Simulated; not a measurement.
The gradient vanishes at this geometry of AsH4.

```xyz
5

As     0.0000     0.0000    -0.3137
H      0.0000     0.0000     1.1993
H      1.5966     0.0000    -0.2952
H     -0.7983     1.3826    -0.2952
H     -0.7983    -1.3826    -0.2952
```
Charge 0, spin multiplicity 2.

Problem. Minimum or saddle, according to Hartree-Fock/def2-TZVP, unrestricted?

Solution. Saddle of order 2, 908i, 907i cm⁻¹. Vibrational wavenumbers (cm⁻¹): 908i, 907i, 894, 1156, 1156, 1586 (the lowest ones). The lowest imaginary mode moves mainly H3, H4, H5. Stepping along it and relaxing lowers the energy by 13.9 kcal/mol: the bonds are kept, in a shape that is four-coordinate with largest angles of 170° and 99° (that point against this one: As–H 1.50/1.65 against 1.51/1.60 Å; sorted bond angles differing by up to 50°), and the point group is then C2v (minimum). At the final point <S²> = 0.79.
